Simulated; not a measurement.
All-electron atom: Cm LXXX in [Ne] 3s2 3p5.

Method: Dirac Kohn-Sham, BLYP, spin-unpolarised, spherical densities, finite nucleus; open shells fill j = l - 1/2 first; Fermi nuclear charge, rms radius 5.8153 fm; computed with a radial shooting solver on a logarithmic mesh with Libxc functionals.

Energy parts (Ry):
| part | energy |
|---|---|
| total | -46524.4853 |
| kinetic | 61653.9229 |
| electron-nucleus | -111642.6060 |
| Hartree | 3969.6639 |
| exchange-correlation | -505.4661 |

Orbitals (lengths in bohr, moments of r in powers of bohr; r(max) is where P^2 peaks; r(90%) holds 90 % of the orbital's charge):
orbital	occ.	eigenvalue (Ry)	<r>	<r^2>	r(max)	r(90%)	small-component weight
1s1/2	2	-9971.550	0.01281	0.0002318	0.007511	0.0238	1.41e-01
2s1/2	2	-2311.012	0.05248	0.003332	0.04529	0.0832	3.39e-02
2p1/2	2	-2257.519	0.04218	0.002266	0.03188	0.0717	3.40e-02
2p3/2	4	-1903.238	0.05269	0.003376	0.04121	0.0855	2.84e-02
3s1/2	2	-913.7375	0.1302	0.01951	0.1240	0.191	1.32e-02
3p1/2	2	-893.4845	0.1210	0.01717	0.1139	0.183	1.31e-02
3p3/2	3	-798.2523	0.1370	0.02180	0.1304	0.204	1.16e-02

The highest occupied level is 3p3/2 at -10860.8 eV. The density falls to 0.001 e/bohr^3 at r = 0.44 bohr. The electron density at the nucleus is 8.623e+06 e/bohr^3.

Cost: the run behind this took 0.07 s (wall time) on one thread (processor not recorded).
